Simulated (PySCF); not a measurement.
B2Cl3, charge +1, multiplicity 1. Atoms are numbered in the order given.

```xyz
5

Cl     0.0000     0.0000    -2.6771
B      0.0000     0.0000    -1.0492
B      0.0000     0.0000     0.6439
Cl     0.0000    -1.5480     1.3981
Cl     0.0000     1.5480     1.3981
```
Charge +1, spin multiplicity 1.

Geometry: PBE-D3(BJ)/def2-SVP. The spin state was assumed, not searched. The isomer is the one that the SMILES or the coordinates give; other isomers of the formula were not compared. Other conformers were not sampled.

Method: PBE/def2-TZVP (PySCF).

Atomic charges (e):

```tsv
atom	IAO	meta-Löwdin	Löwdin
Cl1	(withheld)	0.40	1.05
B2	(withheld)	0.31	-0.38
B3	(withheld)	-0.03	-1.33
Cl4	(withheld)	0.16	0.83
Cl5	(withheld)	0.16	0.83
```

Some entries are withheld; supply them. (An estimate is asked for; the answer gives what the named calculation found.)


- Cl1, IAO: 0.39
- B2, IAO: 0.33
- B3, IAO: -0.04
- Cl4, IAO: 0.16
- Cl5, IAO: 0.16

Give the Mayer and Wiberg (Löwdin basis) orders of the bonds. (The exact figures need the calculation; the answer reports its results.)


| bond | Mayer | Wiberg |
|---|---|---|
| Cl1–B2 | 1.89 | 2.74 |
| B2–B3 | 0.89 | 1.20 |
| B3–Cl4 | 1.45 | 2.28 |
| B3–Cl5 | 1.45 | 2.28 |
